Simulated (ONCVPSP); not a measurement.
# cerium ONCV: all-electron and pseudo phase curves

* Element: Ce (Z = 58)
* Generator: ONCVPSP 4.0.1
* Type: optimised norm-conserving Vanderbilt (ONCV)
* Functional: PBE
* Relativity: scalar-relativistic
* Frozen core: [Kr] 4d10
* Valence charge: 12
* Reference configuration: 4f1 5s2 5p6 5d1 6s2
* Partial waves: 5s+6s: rc 2.80 bohr, ncon 4, nbas 8, qcut 4.8 1/bohr, 2 projectors; 5p: rc 2.30 bohr, ncon 4, nbas 9, qcut 7.3 1/bohr, 2 projectors, debl 3.3 Ha; 5d: rc 3.70 bohr, ncon 5, nbas 10, qcut 3.7 1/bohr, 3 projectors, debl 0.7 Ha; 4f: rc 1.35 bohr, ncon 4, nbas 9, qcut 13.8 1/bohr, 1 projector
* Local potential: polynomial inside 1.30 bohr (lpopt 5, dvloc0 3 Ha)
* Core correction: Teter function, fcfact 4.5, rcfact 1.15

The phase is arctan(r·R′/R) of the radial function R(r), unwrapped; energies in Ha, scanned from -3 to 5 Ha. A pole is an energy at which the radial function vanishes at the test radius. The pseudo phase is shifted by a multiple of π to meet the all-electron one at the reference energy, and phase errors are pseudo minus all-electron; the curves can meet again beyond the range given. Levels narrower than the energy grid can be missing from the lists of poles.

A narrow feature of the pseudo curve, probably an extra level, lies near 0.18 Ha in the s channel; the grid steps over it, so the window and error are not given (n/a).

```tsv
channel	radius (bohr)	reference energy (Ha)	poles, all-electron	poles, pseudo	unbroken range about the reference energy with phases within 0.05 rad	phase error 1 Ha above the reference energy (rad)
s	2.84	-0.14	-1.42, 1.75	-1.42, 1.78	n/a	n/a
p	2.33	-0.85	-0.33, 4.71	-0.33, 4.64	the whole range	-0.000
d	3.76	-0.11	0.04, 1.62, 4.16	0.04, 1.62, 3.18, 4.86	below 2.4	-0.000
f	1.37	-0.20	0.72	0.79	below 1.6	+0.018
```

Note: no bound ghost flagged; GHOST(+) flagged for s at 5.8 eV, d at 87.3 eV, p at 182.3 eV.

Phases in the s channel:

```
E (Ha)  all-electron  pseudo
 -2.98         1.374   1.374
 -2.76         1.361   1.360
 -2.54         1.343   1.343
 -2.32         1.319   1.319
 -2.10         1.282   1.282
 -1.88         1.207   1.207
 -1.66         0.841   0.841
 -1.44        -1.540  -1.540
 -1.22        -1.751  -1.751
 -1.00        -1.840  -1.840
 -0.78        -1.926  -1.927
 -0.56        -2.046  -2.047
 -0.34        -2.259  -2.259
 -0.12        -2.719  -2.719
  0.10        -3.530  -3.538
  0.32        -4.098  -4.081
  0.54        -4.354  -4.347
  0.76        -4.486  -4.481
  0.98        -4.565  -4.561
  1.20        -4.620  -4.617
  1.42        -4.662  -4.658
  1.64        -4.696  -4.693
  1.86        -4.727  -4.723
  2.08        -4.756  -4.752
  2.30        -4.787  -4.782
  2.52        -4.822  -4.816
  2.74        -4.866  -4.859
  2.96        -4.929  -4.920
  3.18        -5.032  -5.022
  3.40        -5.252  -5.245
  3.62        -5.894  -5.943
  3.84        -6.976  -7.062
  4.06        -7.411  -7.459
  4.28        -7.574  -7.606
  4.50        -7.657  -7.682
  4.72        -7.707  -7.730
  4.94        -7.742  -7.763
```

The ONCVPSP run behind this took 5.6 s (wall time) on one thread (processor not recorded).
